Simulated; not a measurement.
Results of a calculation; reference values are marked as such.
Pa1.9+, 89.1 electrons, occupied as [Rn] 5f2 7s1.1 (fractional occupations, a model configuration). Code: a radial shooting solver on a logarithmic mesh with Libxc functionals. Model: Dirac Kohn-Sham, LDA (Slater exchange, Perdew-Wang correlation), spin-unpolarised, spherical densities, finite nucleus; open shells fill j = l - 1/2 first; Fermi nuclear charge, rms radius 5.6995 fm.

Normalised radial functions P(r) = r R(r) (large component), r in bohr:

r            5d3/2    5f5/2
0.0005517   0.0000   0.0000
0.0008844   0.0001   0.0000
0.001418    0.0001   0.0000
0.002273    0.0004   0.0000
0.003644    0.0012   0.0000
0.005843    0.0035   0.0000
0.009367    0.0109   0.0001
0.01502     0.0325   0.0005
0.02408     0.0907   0.0025
0.0386      0.2200   0.0113
0.06188     0.4110   0.0447
0.09842     0.4532   0.1385
0.1578     -0.0227   0.3115
0.253      -0.6625   0.4068
0.4055     -0.1448   0.1139
0.6501      1.0621  -0.5020
1.042       1.0198  -0.8530
1.671       0.2956  -0.6890
2.679       0.0239  -0.3354
4.295       0.0003  -0.0917
6.886       0.0000  -0.0095
11.04       0.0000  -0.0002

5d3/2: eigenvalue -110.63 eV, 2 radial nodes at r = 0.156, 0.428 bohr, <r> = 0.892 bohr, 90 % of the charge inside 1.30 bohr. 5f5/2: eigenvalue -16.196 eV, 1 radial node at r = 0.446 bohr, <r> = 1.51 bohr, 90 % of the charge inside 2.46 bohr.

The run behind this needed 0.22 s (wall time) on one thread (processor not recorded).
